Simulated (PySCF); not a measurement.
How methods differ on the ionisation energy of Lr

Lr [Rn] 5f14 7s2 7p1 (2P) → Lr⁺ [Rn] 5f14 7s2 (1S), as a difference of total energies. All numbers are calculated (PySCF 2.14, scalar relativity by spin-free X2C-1e, in cc-pVDZ-X2C). Correlated levels: valence: [Xe] 4f14 5d10 frozen; valence and next inner shell: [Kr] 4d10 4f14 frozen. The calculations carry no spin-orbit coupling.

```
                                method  ionisation energy (eV)
                                   UHF                   3.809
                                   LDA                   4.173
                                   PBE                   4.159
                                  PBE0                   4.172
                                r2SCAN                   4.266
                                PBEsol                   4.149
                                B2PLYP                   3.963
                                 M06-L                   3.886
                         MP2 (valence)                   3.847
                     SCS-MP2 (valence)                   3.845
    MP2 (valence and next inner shell)                   3.846
SCS-MP2 (valence and next inner shell)                   3.844
```

Task: How much does correlation contribute at MP2 (valence and next inner shell)?

Result: 3.846 − (3.809) = 0.037 eV, measured against UHF.

A first-order spin-orbit estimate (lowest level to lowest level, LS coupling) adds 0.507 eV.

Errors of the correlated levels include the incompleteness of this basis and the frozen core.

For comparison: 4.96 ± 0.05 eV (measured; NIST Atomic Spectra Database, ionization energies).
